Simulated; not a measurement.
# Molecular dynamics of CH5Cl2Ga

Input file:

```yaml
crystal:
  periodic: [false, false, false]
  atoms:
    - { symbol: Ga, position_ang: [-0.034011, 0.436338, -0.171154] }
    - { symbol: Cl, position_ang: [-0.00883, -0.112312, 2.290499] }
    - { symbol: C, position_ang: [1.713859, 0.051204, -0.970242] }
    - { symbol: H, position_ang: [1.920811, -1.017325, -0.895354] }
    - { symbol: H, position_ang: [1.719762, 0.329516, -2.025008] }
    - { symbol: H, position_ang: [2.505552, 0.595798, -0.455747] }
    - { symbol: Cl, position_ang: [-1.954305, -0.153901, -0.955009] }
    - { symbol: H, position_ang: [-0.236168, 1.891087, 0.710509] }
    - { symbol: H, position_ang: [-0.17797, 1.235697, 1.579106] }
basis:
  gaussian: { orbitals: def2-SVP }
hamiltonian:
  xc: hf
md:
  timestep: 0.5
  n_steps: 200
  ensemble: nve
  temperature: 100.0
  initial_velocities: maxwell_boltzmann
  seed: 10777
```

Run as:

```bash
$ dft run input.yaml --threads 2 --pin off --max-ram 3072MiB --backend cpu --events-out ev --progress --plain --runs-dir out
```

It starts at the highest image of a converged band. Of that band: Neighbouring images differ by up to 1.2 eV, so the band resolves the path poorly. A vibrational analysis at the climbing image gives one clearly imaginary mode, 1518i cm⁻¹: a first-order saddle point.

Output, in part (one step line in 7, the closing report, with atoms numbered from 0):

```
md step     0: t =     0.00 fs  T =   100.0 K  F+E_penalty+E_count = -78436.57573029 eV  E_kin = 0.090482 eV  conserved = -78436.48524829 eV  (34 SCF iters)
md step     7: t =     3.50 fs  T =    67.3 K  F+E_penalty+E_count = -78436.54595381 eV  E_kin = 0.060932 eV  conserved = -78436.48502138 eV  (26 SCF iters)
md step    14: t =     7.00 fs  T =    62.7 K  F+E_penalty+E_count = -78436.54172451 eV  E_kin = 0.056720 eV  conserved = -78436.48500446 eV  (27 SCF iters)
md step    21: t =    10.50 fs  T =   103.7 K  F+E_penalty+E_count = -78436.57886121 eV  E_kin = 0.093833 eV  conserved = -78436.48502809 eV  (27 SCF iters)
md step    28: t =    14.00 fs  T =   268.4 K  F+E_penalty+E_count = -78436.72790967 eV  E_kin = 0.242865 eV  conserved = -78436.48504499 eV  (33 SCF iters)
md step    35: t =    17.50 fs  T =   518.8 K  F+E_penalty+E_count = -78436.95343764 eV  E_kin = 0.469460 eV  conserved = -78436.48397758 eV  (34 SCF iters)
md step    42: t =    21.00 fs  T =   956.5 K  F+E_penalty+E_count = -78437.35015277 eV  E_kin = 0.865446 eV  conserved = -78436.48470715 eV  (34 SCF iters)
md step    49: t =    24.50 fs  T =  1289.7 K  F+E_penalty+E_count = -78437.65253255 eV  E_kin = 1.166920 eV  conserved = -78436.48561247 eV  (35 SCF iters)
md step    56: t =    28.00 fs  T =  1469.3 K  F+E_penalty+E_count = -78437.81460298 eV  E_kin = 1.329493 eV  conserved = -78436.48510978 eV  (34 SCF iters)
md step    63: t =    31.50 fs  T =  1664.6 K  F+E_penalty+E_count = -78437.99341102 eV  E_kin = 1.506122 eV  conserved = -78436.48728928 eV  (28 SCF iters)
md step    70: t =    35.00 fs  T =  1785.1 K  F+E_penalty+E_count = -78438.10122633 eV  E_kin = 1.615152 eV  conserved = -78436.48607398 eV  (28 SCF iters)
md step    77: t =    38.50 fs  T =  1935.4 K  F+E_penalty+E_count = -78438.23924709 eV  E_kin = 1.751226 eV  conserved = -78436.48802071 eV  (26 SCF iters)
md step    84: t =    42.00 fs  T =  2011.7 K  F+E_penalty+E_count = -78438.30723365 eV  E_kin = 1.820198 eV  conserved = -78436.48703559 eV  (26 SCF iters)
md step    91: t =    45.50 fs  T =  2023.7 K  F+E_penalty+E_count = -78438.31927453 eV  E_kin = 1.831073 eV  conserved = -78436.48820198 eV  (29 SCF iters)
md step    98: t =    49.00 fs  T =  1902.1 K  F+E_penalty+E_count = -78438.20886582 eV  E_kin = 1.721100 eV  conserved = -78436.48776586 eV  (26 SCF iters)
md step   105: t =    52.50 fs  T =  1724.1 K  F+E_penalty+E_count = -78438.04745901 eV  E_kin = 1.560017 eV  conserved = -78436.48744229 eV  (33 SCF iters)
md step   112: t =    56.00 fs  T =  1582.1 K  F+E_penalty+E_count = -78437.91953760 eV  E_kin = 1.431529 eV  conserved = -78436.48800858 eV  (28 SCF iters)
md step   119: t =    59.50 fs  T =  1544.0 K  F+E_penalty+E_count = -78437.88360587 eV  E_kin = 1.397079 eV  conserved = -78436.48652700 eV  (26 SCF iters)
md step   126: t =    63.00 fs  T =  1698.2 K  F+E_penalty+E_count = -78438.02441928 eV  E_kin = 1.536533 eV  conserved = -78436.48788649 eV  (25 SCF iters)
md step   133: t =    66.50 fs  T =  1858.4 K  F+E_penalty+E_count = -78438.16754207 eV  E_kin = 1.681559 eV  conserved = -78436.48598267 eV  (26 SCF iters)
md step   140: t =    70.00 fs  T =  2008.3 K  F+E_penalty+E_count = -78438.30442426 eV  E_kin = 1.817109 eV  conserved = -78436.48731519 eV  (34 SCF iters)
md step   147: t =    73.50 fs  T =  2016.6 K  F+E_penalty+E_count = -78438.30985659 eV  E_kin = 1.824667 eV  conserved = -78436.48518988 eV  (35 SCF iters)
md step   154: t =    77.00 fs  T =  1975.0 K  F+E_penalty+E_count = -78438.27289468 eV  E_kin = 1.786975 eV  conserved = -78436.48591984 eV  (34 SCF iters)
md step   161: t =    80.50 fs  T =  1832.7 K  F+E_penalty+E_count = -78438.14287696 eV  E_kin = 1.658298 eV  conserved = -78436.48457858 eV  (26 SCF iters)
md step   168: t =    84.00 fs  T =  1704.8 K  F+E_penalty+E_count = -78438.02686024 eV  E_kin = 1.542530 eV  conserved = -78436.48433060 eV  (28 SCF iters)
md step   175: t =    87.50 fs  T =  1548.2 K  F+E_penalty+E_count = -78437.88496342 eV  E_kin = 1.400851 eV  conserved = -78436.48411208 eV  (36 SCF iters)
md step   182: t =    91.00 fs  T =  1420.1 K  F+E_penalty+E_count = -78437.76822905 eV  E_kin = 1.284937 eV  conserved = -78436.48329221 eV  (27 SCF iters)
md step   189: t =    94.50 fs  T =  1305.7 K  F+E_penalty+E_count = -78437.66539312 eV  E_kin = 1.181464 eV  conserved = -78436.48392872 eV  (27 SCF iters)
md step   196: t =    98.00 fs  T =  1234.2 K  F+E_penalty+E_count = -78437.59969748 eV  E_kin = 1.116713 eV  conserved = -78436.48298406 eV  (27 SCF iters)
md step   200: t =   100.00 fs  T =  1305.6 K  F+E_penalty+E_count = -78437.66874585 eV  E_kin = 1.181298 eV  conserved = -78436.48744764 eV  (36 SCF iters)
Total energy: -78437.66874585 eV, -2882.5311594487 hartree
Atom 0 at     0.034186    -0.061820    -0.085368 Å, force     0.377277     0.952102     2.012589 eV/Å
Atom 1 at    -0.096838    -0.149207     2.357375 Å, force     0.277386    -0.111148    -2.744645 eV/Å
Atom 2 at     1.584515     0.728692    -1.141929 Å, force    -0.931987     0.341113     0.784935 eV/Å
Atom 3 at     2.363538     0.087984    -1.536249 Å, force    -0.082600    -0.265022    -0.095183 eV/Å
Atom 4 at     1.064639     1.294071    -1.929420 Å, force     0.288659    -0.395009    -0.008572 eV/Å
Atom 5 at     2.038896     1.471866    -0.476650 Å, force     0.043322    -0.215400    -0.009483 eV/Å
Atom 6 at    -1.928167     0.120178    -0.951903 Å, force     0.028010    -0.306779     0.060325 eV/Å
Atom 7 at    -0.281031     8.755718    -1.639313 Å, force    -0.144727     0.594306    -0.178543 eV/Å
Atom 8 at    -0.454145     9.468333    -1.854010 Å, force     0.144660    -0.594161     0.178576 eV/Å
Dipole moment:     0.562550    -0.071426    -0.650136 e Å
```

All steps were run. The conserved energy stayed within 0.34 meV per atom of its start (net change -0.24 meV per atom), so the integration is sound. The kinetic energy rose, since the run started high on the potential surface and went downhill. It ends in pieces (CH3Cl2Ga + H2), so much of that is their flight and rotation, not heat. A run of 0.1 ps of so small a system gives no equilibrium averages. The orbitals stay closed-shell, which can raise the energy where a bond breaks towards radicals; this wasn't checked here.

Between its relaxed ends the band would form Ga1–H8, Cl2–H9 and break Ga1–Cl2, H8–H9. These pairs go: Ga1–H8 1.71 → 8.96 Å, Cl2–H9 1.53 → 10.51 Å, Ga1–Cl2 2.52 → 2.45 Å, H8–H9 1.09 → 0.76 Å. In the last frame they stand as before the step (other bonds may differ from the relaxed reactants and products). It ends as CH3Cl2Ga + H2. Pairs count as bonded within 1.25 times the sum of covalent radii (0.12 Å more for H–H).

Last frame:

```xyz
9
Properties=species:S:1:pos:R:3
Ga 0.034 -0.062 -0.085
Cl -0.097 -0.149 2.357
C 1.585 0.729 -1.142
H 2.364 0.088 -1.536
H 1.065 1.294 -1.929
H 2.039 1.472 -0.477
Cl -1.928 0.120 -0.952
H -0.281 8.756 -1.639
H -0.454 9.468 -1.854
```

Time of the run: 3.3 min on 2 threads of Intel(R) Xeon(R) 6975P-C (Granite Rapids) (shared host), peak memory 0.26 GiB.
